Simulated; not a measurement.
Results at the PBE0-D4/def2-TZVP geometry: LUMO energy (ωB97M-V/def2-TZVPP) 1.73 eV; HOMO–LUMO gap (B3LYP/def2-TZVPP) 6.68 eV; HOMO energy (B3LYP/def2-TZVPP) -7.15 eV.

Each molecule was computed in one conformer, which needn't be the lowest.

(1) Which molecule gave them?
A. `NB1B[SiH2]1`
B. `CC(O)[SeH]`
C. `OC[Si]1(Cl)CS1`
D. `F[CH](F)[AlH2]`

Results:

(1) C. The others give `NB1B[SiH2]1`: 0.23, 4.00, -5.75; `CC(O)[SeH]`: 1.99, 6.26, -6.38; `F[CH](F)[AlH2]`: 0.77, 6.97, -8.03.

B3LYP here is the variant with VWN-RPA as its local correlation; programs differ in this.

Wall times of runs on species here: PBE0-D4/def2-TZVP vibrational analysis (2 runs), 60 to 89 s each. They ran on 2 threads of AMD EPYC 7B13 or Arm Neoverse V2. Shared hosts; development build.
